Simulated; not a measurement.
Reactions of CH9BSiSn, SMILES `[SiH3]B[CH2][SnH3]`.

Isolated molecules relaxed with PBE0-D4/def2-TZVP; ΔE leaves out vibrations. CBS: MP2 limit from def2 TZ/QZ plus the TZ coupled-cluster correction, frozen cores. This one scheme is used for every species, atoms too. Functionals use def2-TZVPP. No spin–orbit coupling; open shells (•) take unrestricted orbitals. Spin–orbit coupling would lower the free atoms: a little for B, C, Si; strongly for Sn. Elements past krypton have def2 core potentials. For In, Sn outer-core shells are correlated without core-valence functions, so the limit isn't a true one: a few kJ/mol of doubt a bond, and 10 to 20 or more in all where bonds break to atoms. One conformer a species, not always the lowest.

```json
{"reaction": "`[SiH3]B[CH2][SnH3]` + `[CH3][Al]([CH3])[Cl]` → `[CH3][Al]([CH3])[BH][SiH3]` + `Cl[CH2][SnH3]`", "PBE-D4 (kcal/mol)": "73.3", "CCSD/CBS(def2) (kcal/mol)": "76.3", "B2PLYP (kcal/mol)": "76.0", "ωB97X-V (kcal/mol)": "74.2", "CCSD(T)/CBS(def2) (kcal/mol)": "76.8"}
{"reaction": "`[SiH3]B[CH2][SnH3]` + `OB(O[SiH3])O[SiH3]` → `[SiH3]OB(O[SiH3])O[SiH3]` + `B[CH2][SnH3]`", "PBE-D4 (kcal/mol)": "-21.0", "CCSD/CBS(def2) (kcal/mol)": "-27.8", "B2PLYP (kcal/mol)": "-28.8", "ωB97X-V (kcal/mol)": "-26.8", "CCSD(T)/CBS(def2) (kcal/mol)": "-26.8"}
{"reaction": "`[SiH3]B[CH2][SnH3]` → B• + C• + 9 H• + Si• + Sn•", "PBE-D4 (kcal/mol)": "946.3", "CCSD/CBS(def2) (kcal/mol)": "940.3", "B2PLYP (kcal/mol)": "934.3", "ωB97X-V (kcal/mol)": "954.5", "CCSD(T)/CBS(def2) (kcal/mol)": "950.3"}
{"reaction": "`[SiH3]B[CH2][SnH3]` + `CC[O][InH2]` → `CC[O][SnH3]` + `[SiH3]B[CH2][InH2]`", "PBE-D4 (kcal/mol)": "-1.5", "CCSD/CBS(def2) (kcal/mol)": "-1.5", "B2PLYP (kcal/mol)": "-0.7", "ωB97X-V (kcal/mol)": "-0.8", "CCSD(T)/CBS(def2) (kcal/mol)": "-2.1"}
{"reaction": "`[SiH3]B[CH2][SnH3]` → `[CH3][SnH2][BH][SiH3]`", "PBE-D4 (kcal/mol)": "11.7", "CCSD/CBS(def2) (kcal/mol)": "9.6", "B2PLYP (kcal/mol)": "10.6", "ωB97X-V (kcal/mol)": "10.5", "CCSD(T)/CBS(def2) (kcal/mol)": "10.4"}
{"reaction": "`[SiH3]B[CH2][SnH3]` + `F[SiH2]C(F)Cl` → `F[SiH2]C(F)[SiH3]` + `ClB[CH2][SnH3]`", "PBE-D4 (kcal/mol)": "-33.5", "CCSD/CBS(def2) (kcal/mol)": "-37.2", "B2PLYP (kcal/mol)": "-37.7", "ωB97X-V (kcal/mol)": "-36.8", "CCSD(T)/CBS(def2) (kcal/mol)": "-36.3"}
{"reaction": "`[SiH3]B[CH2][SnH3]` + `NCF` → `FC[NH][SnH3]` + `CB[SiH3]`", "PBE-D4 (kcal/mol)": "7.8", "CCSD/CBS(def2) (kcal/mol)": "6.6", "B2PLYP (kcal/mol)": "5.4", "ωB97X-V (kcal/mol)": "4.8", "CCSD(T)/CBS(def2) (kcal/mol)": "7.5"}
{"reaction": "`[SiH3]B[CH2][SnH3]` + `OC(F)(F)F` → `FC(F)(F)[O][SnH3]` + `CB[SiH3]`", "PBE-D4 (kcal/mol)": "-3.6", "CCSD/CBS(def2) (kcal/mol)": "-5.4", "B2PLYP (kcal/mol)": "-7.0", "ωB97X-V (kcal/mol)": "-7.8", "CCSD(T)/CBS(def2) (kcal/mol)": "-4.1"}
{"reaction": "`[SiH3]B[CH2][SnH3]` + `BS` → `BSCB[SiH3]` + `[SnH4]`", "PBE-D4 (kcal/mol)": "15.6", "CCSD/CBS(def2) (kcal/mol)": "17.8", "B2PLYP (kcal/mol)": "16.1", "ωB97X-V (kcal/mol)": "14.4", "CCSD(T)/CBS(def2) (kcal/mol)": "18.5"}
{"reaction": "`[SiH3]B[CH2][SnH3]` + `OCF` → `OCB[SiH3]` + `F[CH2][SnH3]`", "PBE-D4 (kcal/mol)": "26.9", "CCSD/CBS(def2) (kcal/mol)": "27.3", "B2PLYP (kcal/mol)": "26.3", "ωB97X-V (kcal/mol)": "25.6", "CCSD(T)/CBS(def2) (kcal/mol)": "28.5"}
```

Largest T1 diagnostic: 0.016, for `CC[O][InH2]`.

Wall times of runs on species here (5 to 16 atoms): PBE-D4/def2-TZVPP single point (25 runs), 0.66 to 4.2 s each on 2 to 4 threads, plus one NVIDIA H100 GPU for 2 of the runs; PBE0-D4/def2-TZVPP single point (25 runs), 0.55 to 5 s each on 2 to 4 threads, plus one NVIDIA H100 GPU for 2 of the runs; wB97X-V/def2-TZVPP single point (25 runs), 1.6 to 13 s each on 2 to 4 threads, plus one NVIDIA H100 GPU for 2 of the runs; PBE0-D4/def2-TZVP relaxation (25 runs), 2.6 s to 3.9 min each on 2 to 4 threads, plus one NVIDIA H100 GPU for 2 of the runs; CCSD(T)/def2-TZVPP single point (25 runs), 1.5 s to 8.7 min each on 2 to 4 threads, plus one NVIDIA H100 GPU for 3 of the runs; PBE0-D4/def2-TZVP vibrational analysis (18 runs), 8 s to 5.3 min each on 2 to 4 threads, plus one NVIDIA H100 GPU for one of the runs. They ran on various AMD EPYC, Arm Neoverse and Intel Xeon processors (where recorded). Some hosts and some GPUs were shared, so the times are rough. The program was a development build.
